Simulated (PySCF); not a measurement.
Compound: TiCp*Cl3, C₁₀H₁₅Cl₃Ti (singlet state).
Bonds: Ti1–C3, Ti1–C4, Ti1–C6, Ti1–C8, Ti1–C10, Ti1–Cl27, Ti1–Cl28, Ti1–Cl29, C2–C3, C3–C4, C3–C10, C4–C5, C4–C6, C6–C7, C6–C8, C8–C9, C8–C10, C10–C11. Hydrogens: H12, H13, H14 on C2; H15, H16, H17 on C5; H18, H19, H20 on C7; H21, H22, H23 on C9; H24, H25, H26 on C11.

The calculation used PySCF 2.14.0, PBE0-D3(BJ)/def2-SVP geometry optimisation, gas phase.

Give the optimised bond lengths and angles.

| bond | length (Å) |
| --- | --- |
| Ti1–C3, Ti1–C6, Ti1–C8 | 2.341 |
| Ti1–C4 | 2.318 |
| Ti1–C10 | 2.328 |
| Ti1–Cl27, Ti1–Cl28, Ti1–Cl29 | 2.215 |
| C2–C3 and 4 like bonds | 1.491 |
| C2–H12 and 14 like bonds | 1.100 |
| C3–C4 and 4 like bonds | 1.425 |

Bonds in one row agree within 0.01 Å and their mean is given. A selection of angles:
| angle | degrees |
| --- | --- |
| C3–Ti1–C4 | 35.6 |
| C3–Ti1–C6 | 59.1 |
| C3–Ti1–Cl27 | 128.2 |
| C3–Ti1–Cl28 | 124.0 |
| C3–Ti1–Cl29 | 83.6 |
| C4–Ti1–Cl27 | 93.6 |
| C4–Ti1–Cl28 | 145.6 |
| C4–Ti1–Cl29 | 100.5 |
| C6–Ti1–Cl27 | 85.2 |
| C6–Ti1–Cl28 | 116.0 |
| C6–Ti1–Cl29 | 136.1 |
| C8–Ti1–Cl27 | 112.2 |
| C8–Ti1–Cl28 | 86.6 |
| C8–Ti1–Cl29 | 139.1 |
| C10–Ti1–Cl27 | 144.4 |
| C10–Ti1–Cl28 | 90.7 |
| C10–Ti1–Cl29 | 103.9 |
| Cl27–Ti1–Cl28 | 104.4 |
| C3–C2–H12 | 109.6 |
| C3–C2–H13 | 111.7 |
| H12–C2–H13 | 108.1 |
| Ti1–C3–C2 | 125.5 |
| Ti1–C3–C4 | 71.2 |
| C2–C3–C4 | 126.1 |
| C4–C3–C10 | 107.9 |
| Ti1–C4–C3 | 73.2 |
| Ti1–C4–C5 | 119.5 |
| Ti1–C6–C7 | 124.5 |
| Ti1–C10–C11 | 121.1 |

Dihedral angles: C4–Ti1–C3–C2 -121° (anticlinal); C3–Ti1–C6–C4 38° (synclinal); C3–Ti1–C8–C6 79° (synclinal). The mirror-image conformer, all signs reversed, is as good.

All 3 Cl–Ti bonds measure 2.213 to 2.216 Å. The 10 C–C bonds span 1.423 Å (C6–C8) to 1.492 Å (C4–C5), a spread of 0.069 Å. Of the pairs four or more bonds apart, H15···H20 is among the closest relative to their van der Waals radii: 2.22 Å, 92 % of the sum of Bondi's values. The 5 C–Ti bonds span 2.318 Å (Ti1–C4) to 2.343 Å (Ti1–C3), a spread of 0.025 Å. Ti1 (titanium bonded to 5 C and 3 Cl) has angles from 35.4° to 145.6°.

Point group: near Cs, missed by 0.26 Å at most; the miss may be what the optimiser left on a soft mode. Stationary, but not proved a minimum.

Hardware: Intel Xeon 6975P-C, 2 threads, shared host. Cost: 12 min wall, 27 min CPU, 2.9 GiB resident at most. These figures are those of the optimisation.
